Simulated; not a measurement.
Md, configuration [Rn] 5f13 7s2 (the NIST ground configuration). Calculated with a radial shooting solver on a logarithmic mesh with Libxc functionals: scalar-relativistic Kohn-Sham, TASK exchange with Perdew-Wang LDA correlation, spin-unpolarised, spherical densities, finite nucleus; meta-GGA in the generalised Kohn-Sham scheme; Fermi nuclear charge, rms radius 5.89 fm (estimated from 0.836 A^(1/3) + 0.57 fm).

Radial electron density D(r) = 4 pi r^2 rho(r):

r (bohr)  D(r) (e/bohr)
0.002932          106.0
0.004037          130.1
0.005604          147.3
0.007718          150.4
0.01063           140.0
0.01475           130.5
0.02032           145.8
0.02798           185.3
0.03884           203.6
0.05349           173.9
0.07367           167.4
0.1023            200.1
0.1408            160.6
0.1939            131.5
0.2692            147.8
0.3708            83.84
0.5147            53.57
0.7088            47.70
0.9761            27.83
1.355             14.76
1.866             5.946
2.57              1.722
3.567            0.7586
4.912            0.3618
6.765           0.08324
9.391          0.006287
12.93         0.0001360

D(r) has 5 maxima, at r = 0.00701, 0.0367, 0.105, 0.251, 0.567 bohr, and minima at 0.0148, 0.0648, 0.182, 0.515 bohr, inside which lie 1.80, 10.66, 30.34, 63.60 electrons.

The run behind this took 0.18 s (wall time) on one thread (processor not recorded).
